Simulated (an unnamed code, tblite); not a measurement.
Cost and result up the ladder for (HCd-mu-OH)2 (Cd₂O₂H₄) (8 atoms). The state is a singlet with charge 0. Geometry: B3LYP-D4/def2-SVP.

```csv
atom,x (Å),y (Å),z (Å)
Cd1,0.254,1.320,-1.069
H2,0.502,2.605,-2.108
O3,-0.732,0.765,0.771
Cd4,-0.255,-1.320,1.069
H5,-0.501,-2.605,2.108
O6,0.732,-0.765,-0.771
H7,-1.270,1.328,1.338
H8,1.270,-1.328,-1.338
```

The unnamed code on 4 threads of Intel Xeon on a shared host; xTB runs through tblite on one thread. Times are rough, summed over both states, and most runs start from the orbitals of an earlier one. PBE0-D4/def2-TZVP serves as the yardstick here, not as an exact answer. The other state is a doublet.

In the def2 sets Cd takes a core potential; there is no spin–orbit coupling. The xTB rows come from tblite. HOMO above LUMO, or a gap near zero within one spin, warns that the state may not be the lowest or that an electron is smeared out.

Raw xTB energies of ions are shifted by several eV.

```csv
level,functions,vertical IE (eV),difference from PBE0-D4/def2-TZVP (eV),remarks
GFN2-xTB,20,13.68,4.11,–
r2SCAN-D4/def2-TZVP (with forces),166,9.32,-0.25,–
PBE-D4/def2-TZVP,166,9.16,-0.41,gap within one spin near zero (+1 doublet)
PBE0-D4/def2-TZVP,166,9.57,0.00,–
GFN1-xTB,24,13.28,3.71,–
```

**Question.** Estimate how long each takes.

**Answer.** PBE-D4/def2-TZVP 24 s; PBE0-D4/def2-TZVP 29 s; r2SCAN-D4/def2-TZVP (with forces) 39 s. On shared hardware such times vary by a factor of up to 3.

Timing (inputs of 8 atoms), on Intel Xeon at 2.5 GHz: r2SCAN-D4/def2-TZVP single point in the unnamed code (2 runs), 7.5 to 32 s each on 4 threads. The machines were shared with other jobs. The unnamed code was a development build.
